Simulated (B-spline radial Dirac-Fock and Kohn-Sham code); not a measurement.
# Rn: scattering cross sections and density moments

System: atomic radon, [Xe] 4f14 5d10 6s2 6p6.

Input of the calculation (task.json; shells as n, l, electrons):

```json
{"items": [{
  "Z": 86,
  "q": 0,
  "cfg": [[1, 0, 2], [2, 0, 2], [2, 1, 6], [3, 0, 2], [3, 1, 6], [3, 2, 10], [4, 0, 2], [4, 1, 6], [4, 2, 10], [4, 3, 14], [5, 0, 2], [5, 1, 6], [5, 2, 10], [6, 0, 2], [6, 1, 6]],
  "A": 222,
  "rrms": 5.6915,
  "do": ["scatter"],
  "s": [0.0, 0.05, 0.1, 0.15, 0.2, 0.25, 0.3, 0.35, 0.4, 0.45, 0.5, 0.6, 0.7, 0.8, 0.9, 1.0, 1.1, 1.2, 1.4, 1.6, 1.8, 2.0, 2.5, 3.0, 3.5, 4.0, 5.0, 6.0],
  "pz": [0, 0.1, 0.2, 0.3, 0.4, 0.5, 0.6, 0.8, 1.0, 1.2, 1.4, 1.6, 1.8, 2.0, 2.5, 3.0, 4.0, 5.0, 7.0, 10.0, 15.0, 20.0, 30.0, 40.0, 60.0, 100.0],
  "hv_scatter": [1000, 2000, 5000, 8047.8, 10000, 17479.3, 20000, 30000, 50000, 100000, 200000, 500000, 1000000]
}]}
```

Launch: `python xray_run.py task.json out`

Method: Dirac-Fock densities. Computed with a radial atomic solver.

```
Sum of ⟨r⟩                          : 52.17 bohr
Sum of ⟨r²⟩                         : 76.49 bohr²
Sum of ⟨1/r⟩                        : 699.24 per bohr
Langevin diamagnetic susceptibility : -60.6 × 10⁻⁶ cm³/mol
Lamb shielding (α²/3)Σ⟨1/r⟩         : 12410 ppm
```

Coherent scattering is the Thomson cross section weighted by f₀², without anomalous dispersion; incoherent scattering is Klein-Nishina weighted by S. The Lamb formula is the non-relativistic shielding expression. Electron correlation is left out.

```csv
hν (keV),coherent (b),incoherent (b),incoherent per electron (b)
1,4728,1.169,0.0136
2,4298,3.335,0.0388
5,3079,9.324,0.108
8.0478,2263,13.86,0.161
10,1892,16.33,0.190
17.4793,1066,23.10,0.269
20,903.8,24.71,0.287
30,531.6,29.40,0.342
50,255.1,33.94,0.395
100,83.15,35.56,0.413
200,24.62,32.24,0.375
500,4.526,24.22,0.282
1000,1.188,17.97,0.209
```

Incoherent scattering overtakes coherent scattering between 100 and 200 keV.
